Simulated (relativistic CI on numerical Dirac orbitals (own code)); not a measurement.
**Electric-dipole transitions in Hs**

These numbers are calculated, not measured: Dirac-Coulomb-Breit CI, KLI orbitals optimised for each configuration, model QED, valence Slater integrals scaled by 0.85, P86 correlation energy added to each configuration (own radial code, finite nucleus).

CI space (outside the closed core [Rn] 5f14): 6d⁶7s², 6d⁷7s, 6d⁸, 6d⁶7s7p, 6d⁵7s²7p, 6d⁶7s7d, 6d⁷7p, 6d⁵7s²8s, 6d⁵7s²8p, 6d⁵7s²7d, 6d⁶7s8s, 6d⁵7s²9s, 6d⁵7s²6f, 6d⁵7s²9p, 6d⁵7s²8d, 6d⁷7d, 6d⁵7s²10s, 6d⁵7s²7f, 6d⁵7s²10p, 6d⁵7s²5g, 6d⁵7s²9d, 6d⁵7s²10d, 6d⁶7s8p, 6d⁷8s, 6d⁶7s6f. Double excitations out of closed p, d and f shells are left out; levels of such configurations are missing from the list, as are those of other unlisted configurations, and high levels can miss mixing partners.

```
λ vac (nm)               Lower                Upper   A (s⁻¹)        gf  Branching (%)
    174.73      6d⁶7s² ⁵D4 [1]  6d⁵7s²7p ³F°4 [312]  1.49e+08  6.12e-01           77.6
    176.67      6d⁶7s² ³P2 [2]  6d⁵7s²7p ³G°3 [336]  1.14e+08  3.74e-01           58.0
    180.94      6d⁶7s² ³P2 [2]  6d⁵7s²9p ⁵P°2 [306]  2.16e+08  5.29e-01           65.2
    184.97      6d⁶7s² ³P2 [2]  6d⁵7s²7p ³D°1 [280]  2.07e+08  3.19e-01           71.4
    188.88      6d⁶7s² ³P2 [2]   6d⁶7s7p ³D°3 [248]  1.19e+08  4.44e-01           45.2
    194.15      6d⁶7s² ³P2 [2]  6d⁵7s²7p ³D°2 [234]  1.59e+08  4.50e-01           66.4
    195.37      6d⁶7s² ⁵D4 [1]  6d⁵7s²7p ³G°5 [210]  1.29e+08  8.13e-01           79.0
    196.94      6d⁶7s² ⁵D4 [1]   6d⁶7s7p ⁵D°3 [207]  1.07e+08  4.34e-01           75.0
    198.78      6d⁶7s² ⁵D4 [1]   6d⁶7s7p ³H°5 [201]  4.16e+08  2.71e+00           93.2
    198.84      6d⁶7s² ³P2 [2]  6d⁵7s²7p ³D°3 [219]  2.55e+08  1.06e+00           92.1
    199.55      6d⁶7s² ⁵D3 [4]   6d⁶7s7p ⁵D°4 [315]  1.10e+08  5.92e-01           56.2
    200.88      6d⁶7s² ⁵D4 [1]   6d⁶7s7p ⁵D°4 [194]  2.18e+08  1.19e+00           83.9
    200.98      6d⁶7s² ⁵D3 [4]  6d⁵7s²7p ³D°3 [302]  1.46e+08  6.18e-01           55.6
    202.35      6d⁶7s² ³P2 [2]  6d⁵7s²7p ³D°2 [213]  1.61e+08  4.94e-01           85.1
    202.65      6d⁶7s² ³P2 [2]  6d⁵7s²7p ³D°3 [211]  6.77e+07  2.92e-01           62.3
    203.75      6d⁶7s² ⁵D4 [1]  6d⁵7s²7p ³H°5 [186]  1.08e+08  7.38e-01           91.6
    206.19      6d⁶7s² ⁵D4 [1]   6d⁶7s7p ⁵F°5 [174]  1.32e+08  9.25e-01           74.3
    209.19      6d⁶7s² ³P2 [2]   6d⁶7s7p ⁷P°2 [193]  1.05e+08  3.44e-01           75.7
    214.10      6d⁶7s² ⁵D4 [1]  6d⁵7s²7p ³H°4 [156]  4.79e+07  2.96e-01           60.9
    214.83      6d⁶7s² ⁵D3 [4]   6d⁶7s7p ⁵F°4 [242]  1.32e+08  8.19e-01           51.8
    217.13      6d⁶7s² ⁵D4 [1]  6d⁵7s²7p ³F°3 [150]  7.89e+07  3.90e-01           82.9
    217.25      6d⁶7s² ⁵D4 [1]  6d⁵7s²7p ³F°4 [149]  6.46e+07  4.12e-01           86.3
    218.83      6d⁶7s² ⁵D4 [1]   6d⁶7s7p ⁵D°3 [147]  1.12e+08  5.62e-01           85.0
    223.47      6d⁶7s² ⁵D4 [1]   6d⁶7s7p ⁵F°5 [138]  8.56e+07  7.05e-01           97.3
    236.03   6d⁵7s²7p ⁷P°2 [3]   6d⁵7s²7d ⁷D2 [172]  1.08e+08  4.52e-01           65.5
    236.08   6d⁵7s²7p ⁷P°2 [3]   6d⁵7s²7d ⁷D1 [171]  1.46e+08  3.67e-01           88.7
    251.44   6d⁵7s²7p ⁷P°3 [7]   6d⁵7s²7d ⁷D4 [175]  1.18e+08  1.00e+00           71.9
    300.33   6d⁵7s²7p ⁷P°2 [3]   6d⁵7s²8s ⁷S3 [100]  5.44e+07  5.15e-01           29.5
    389.48  6d⁵7s²7p ⁷P°4 [28]   6d⁵7s²7d ⁷D5 [176]  6.20e+07  1.55e+00           42.9
    419.03   6d⁶7s7p ⁷F°6 [75]    6d⁶7s7d ⁷G7 [346]  1.08e+08  4.28e+00           98.1
```

Terms are leading LS components. Brackets give the number of a level in order of energy, since labels repeat. The list gives strong lines, with weight on those to low levels, without lines whose two gauges differ by over a factor of 2.5, among the lowest 400 of 6191 levels, so that lines to higher ones, which can be the strongest, are missing, and without lines across small gaps between configurations, and without 74 lines that miss the measured interval by over 3.5 %, start from a term whose rates miss tabulated ones by over 60 %, have gauges far apart or, lacking measured levels, span too small a gap for the errors found; lines with a level outside our table were not tested and can miss by more. Levels whose partners in the same complex of configurations lie outside the list can be far off, and so can their lines. Rates are taken at the computed energies, electric ones in the length gauge.

Correlation outside the listed configurations is missing or only estimated: errors of thousands of cm⁻¹ between configurations and terms are usual at this charge. Rates and lifetimes follow the computed energies and can be off by large factors. The fine structure of a lone outer electron comes out too small, for d and f at times inverted, and misplaced configurations move strength between like terms.

LS names give the leading component of a level, which can be under half, so a name can repeat, a term be missing and a line seem to break the LS rules.

The calculation behind this took 9.8 s of wall time on one thread of Arm Neoverse V1. The host was shared with other jobs, which can slow a run.
